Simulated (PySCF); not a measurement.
Isomers of C3H12AlAs, mass 149.997 u with the commonest isotopes. Method: PySCF, PBE0-D3(BJ)/def2-SVP geometry optimisation, gas phase. One conformer each, none proved a minimum here; rigid rotors.

Question: Order these by radius of gyration √(Σ m r²/M), smallest first.
A. `[CH3:1][CH:2]([CH3:3])[AsH2+:4][AlH3-:5]` with C1–C2–As4–Al5 -57°
B. `[CH3:1][CH2:2][CH2:3][AlH2-:4][AsH3+:5]` with C1–C2–C3–Al4 -61°, C2–C3–Al4–As5 83°
C. `[CH3:1][CH:2]([CH3:3])[AlH2-:4][AsH3+:5]` with C1–C2–Al4–As5 -64°

Answer: A (1.793 Å), C (1.885 Å), B (1.950 Å).

Question: Order these by rotational constant B, largest first.
A. `[CH3:1][CH2:2][CH2:3][AlH2-:4][AsH3+:5]` with C1–C2–C3–Al4 -61°, C2–C3–Al4–As5 83°
B. `[CH3:1][CH2:2][CH2:3][AsH2+:4][AlH3-:5]` with C1–C2–C3–As4 -64°, C2–C3–As4–Al5 69°
C. `[CH3:1][CH:2]([CH3:3])[AsH2+:4][AlH3-:5]` with C1–C2–As4–Al5 -57°

Answer: B (1550 MHz), C (1330 MHz), A (1154 MHz).

Question: Order these by out-of-plane moment Σ m c² = (Ia + Ib − Ic)/2, largest first.
A. `[CH3:1][CH2:2][CH2:3][AlH2-:4][AsH3+:5]` with C1–C2–C3–Al4 -61°, C2–C3–Al4–As5 83°
B. `[CH3:1][CH2:2][CH2:3][AsH2+:4][AlH3-:5]` with C1–C2–C3–As4 -64°, C2–C3–As4–Al5 69°
C. `[CH3:1][CH:2]([CH3:3])[AlH2-:4][AsH3+:5]` with C1–C2–Al4–As5 -64°
D. `[CH3:1][CH:2]([CH3:3])[AsH2+:4][AlH3-:5]` with C1–C2–As4–Al5 -57°

Answer: C (61.27 u·Å²), A (24.47 u·Å²), D (19.01 u·Å²), B (18.44 u·Å²).

| SMILES | point group | Ia (u·Å²) | Ib (u·Å²) | Ic (u·Å²) | κ | μa (D) | μb (D) | μc (D) |
| --- | --- | --- | --- | --- | --- | --- | --- | --- |
| CC(C)[AsH2+][AlH3-] | C1 | 121.03 | 380.01 | 463.01 | -0.85 | 5.00 | 1.23 | 0.25 |
| CCC[AsH2+][AlH3-] | C1 | 177.87 | 326.00 | 467.00 | -0.47 | 4.07 | 2.96 | 0.07 |
| CC[CH2][AlH2-][AsH3+] | C1 | 156.64 | 438.10 | 545.79 | -0.80 | 2.25 | 2.65 | 0.87 |
| C[CH](C)[AlH2-][AsH3+] | – | 156.48 | 437.49 | 471.43 | -0.92 | 2.50 | 2.43 | 0.00 |

Timing: 4 timed runs behind this (PBE0-D3(BJ)/def2-SVP geometry optimisation; inputs of 17 atoms) took 2.6 to 3.2 min of wall time each, on one thread of Arm Neoverse N1 or Arm Neoverse V2 (where recorded). Some hosts were shared with other jobs, which can slow a run.
